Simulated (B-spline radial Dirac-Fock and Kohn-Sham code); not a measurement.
# Ionisation of each subshell: Ra⁶⁹⁺

System: the Ra⁶⁹⁺ ion, 1s2 2s2 2p6 3s2 3p6 3d1; nuclear rms radius 5.7211 fm (A = 226).

Input of the calculation (task.json; shells as n, l, electrons):

```json
{"items": [{
  "Z": 88,
  "q": 69,
  "cfg": [[1, 0, 2], [2, 0, 2], [2, 1, 6], [3, 0, 2], [3, 1, 6], [3, 2, 1]],
  "A": 226,
  "rrms": 5.7211,
  "do": ["binding"]
}]}
```

Run with: `python xray_run.py task.json out`

Model: Dirac-Fock energy differences between relaxed states, corrected for Breit and QED terms. Program: a radial B-spline solver. Correlation and solid-state effects are left out. Energies are counted from the vacuum level.

All terms are in eV, carry their sign (relaxation lowers the binding energy) and add up to the binding energy; ⟨r⟩ is the mean radius of the orbital in the initial state.

```
  subshell  −ε (Koopmans)  relaxation    Gaunt  retardation  self-energy  vacuum polarisation  binding energy  ⟨r⟩ (bohr)
    K (1s)       110305.1      -41.15  -457.95        44.15      -286.14                67.03        109631.0       0.015
   L1 (2s)        24873.6      -10.00   -54.54         4.00       -46.31                10.35         24777.1       0.060
L2 (2p1/2)        24170.6      -13.38   -88.17         7.48        -3.37                 1.04         24074.2       0.049
L3 (2p3/2)        21043.5      -10.23   -55.92        12.42        -4.41                -0.29         20985.0       0.058
   M1 (3s)         9693.1       -1.32   -13.30         1.30       -12.28                 2.70          9670.2       0.149
M2 (3p1/2)         9403.8       -1.69   -21.63         2.12        -1.36                 0.32          9381.6       0.139
M3 (3p3/2)         8587.1       -1.26   -14.07         3.64        -1.48                -0.08          8573.9       0.154
 M4,5 (3d)         8155.3       -1.70    -7.45         1.53         0.28                -0.09          8147.9       0.135
```

For the deepest level, K (1s), the Breit terms make up -0.377 % of the binding energy, QED -0.200 % and orbital relaxation -0.038 %.

Going to the tabulated ground configuration of the next ion removes an electron from M4,5 (3d), computed at 8147.9 eV. NIST lists 8250 ± 50 eV as the ionisation energy of this species (theoretical), +102.09 eV from the computed value. Where a p, d or f shell is open in either ion the computed value averages over both j values and all terms, while the table refers to the lowest levels; that difference holds spin-orbit splitting (largest in heavy or highly charged ions), term energies where several electrons share open shells, and correlation, and it can reach 10 % or more.
